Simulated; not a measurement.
Results of a calculation; reference values are marked as such.
The niobium ion Nb+, 40 electrons, occupied as [Kr] 4d4.

Level of theory: scalar-relativistic Kohn-Sham, SCAN, spin-polarised, spherical densities, finite nucleus; open shells are filled with parallel spins first (spin-orbit coupling, left out, can overturn this in heavy ions); meta-GGA in the generalised Kohn-Sham scheme; Fermi nuclear charge, rms radius 4.324 fm (a radial shooting solver on a logarithmic mesh with Libxc functionals).

Energy parts (hartree):
part                       energy
total                 -3820.30858
kinetic                3933.58389
electron-nucleus      -9194.57318
Hartree                1560.13319
exchange-correlation   -119.45247

Orbitals (lengths in bohr, moments of r in powers of bohr):
orbital  occ.  eigenvalue (hartree)   <1/r>     <r^2>
1s down     1             -692.9609   42.39  0.001758
1s up       1             -692.9601   42.39  0.001758
2s up       1             -97.59404   9.542   0.02941
2s down     1             -97.57877   9.543   0.02940
2p up       3             -87.05239   9.271   0.02319
2p down     3             -87.04107   9.272   0.02319
3s up       1             -16.66269   3.263    0.2239
3s down     1             -16.65648   3.261    0.2240
3p up       3             -13.18126   3.096    0.2307
3p down     3             -13.17353   3.094    0.2307
3d up       5              -7.52375   2.854    0.2261
3d down     5              -7.50947   2.853    0.2260
4s up       1              -2.47336   1.155     1.552
4s down     1              -2.38266   1.170     1.522
4p up       3              -1.57707   1.016     1.978
4p down     3              -1.46997   1.034     1.923
4d up       4              -0.37507  0.6633     4.962

The highest occupied level is 4d up at -10.206 eV. For comparison, the ionisation energy in NIST's Atomic Spectra Database is 14.320 eV (semi-empirical). In exact Kohn-Sham theory the highest level is minus the ionisation energy, but local and semilocal functionals leave it too shallow, through self-interaction and a potential that decays too fast; potentials with the right tail come closer. The density falls to 0.001 e/bohr^3 at r = 4.02 bohr. The electron density at the nucleus is 8.4e+04 e/bohr^3 (large components only).

Empty levels of this run are not shown, since the potential may be unsettled where no density lies.

The run behind this took 0.25 s of wall time on one thread (processor not recorded).
